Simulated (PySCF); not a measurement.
Species: [5]prismane cage Ge10H10 `[GeH]12[GeH]3[GeH]4[GeH]1[GeH]1[GeH]2[GeH]2[GeH]3[GeH]4[GeH]12`, charge 0, multiplicity 1, gas phase. Level: ωB97X-D3(BJ)/def2-SVP // PBE-D3(BJ)/def2-SVP (PySCF). The geometry has D5h symmetry (within 0.05 Å) and had no frequency check at the DFT level, so a distortion to lower symmetry isn't ruled out. 1 Ha = 27.2114 eV.

| state (all at the geometry of the parent) | total energy (Ha) |
|---|---|
| parent, N electrons | -20773.25521 |
| N − 1 electrons | -20772.95478 |
| N + 1 electrons | -20773.25332 |

The lowest singlet excitation (Tamm–Dancoff, same level and geometry) is 4.61 eV; the HOMO lies at -8.48 eV against the vacuum level. Excitations are Tamm–Dancoff values on a coarser integration grid. The basis has no diffuse functions, so Rydberg states are missing or too high.

Question: Work out the vertical ionisation energy, the vertical electron affinity and the fundamental gap. How much is the lowest singlet exciton bound, and how far is −ε(HOMO) from the ionisation energy?

Answer: IE = E(N − 1) − E(N) = 0.30043 Ha = 8.18 eV. EA = E(N) − E(N + 1) = -0.00189 Ha = -0.05 eV. Both are measured against an electron at rest far away. Fundamental gap IE − EA = 8.23 eV. The basis has no diffuse functions, which puts the anion too high, so the affinity is too small and the gap too large. Exciton binding = fundamental gap − S1 = 8.23 − 4.61 = 3.62 eV for the lone molecule; screening in a film lowers it. IE − (−ε(HOMO)) = 8.18 − 8.48 = -0.30 eV, which is zero for the exact functional.
